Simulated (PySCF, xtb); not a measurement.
One start, two levels: SiCH2, start arrangement: twisted.

```xyz
4

Si    -0.0234    -0.8818    -0.4647
C      0.5545     0.3432     0.8247
H     -0.2431    -0.2161    -1.6990
H     -0.2882     0.7548     1.3390
```
Charge 0, spin multiplicity 1.

With GFN2-xTB in xtb 6.7.1 the first stationary point (minimum) lies 33.6 kcal/mol below the start; the network of the start is kept, and the end is planar, 3 bonds (1 C with 2 neighbours, 1 Si with 2 neighbours); point group Cs.

Problem. What does PBE0-D3(BJ)/def2-SVP, restricted, density fitting (PySCF 2.14.0) give from the same start?

Solution. The same connectivity: the first stationary point (minimum) lies 27.8 kcal/mol below the start; the network of the start is kept, and the end is a trans-bent chain H–Si–C–H; point group Cs.
Bond lengths (Å): Si1–C2 1.642, Si1–H3 1.488, C2–H4 1.089; angles (°): C2–Si1–H3 125.6, Si1–C2–H4 154.2. PBE0-D3(BJ): Another start of this set ends 42.3 kcal/mol lower at this level (C=[Si]; C2v). Bonds are judged by distance (1.2 times the sum of covalent radii, 1.32 for bridging hydrogen, 1.5 where pieces are held stiffly; atoms across a flat four-ring of two O, N, S or halogen bridges, and doubly bridged s-block atoms, are not joined).
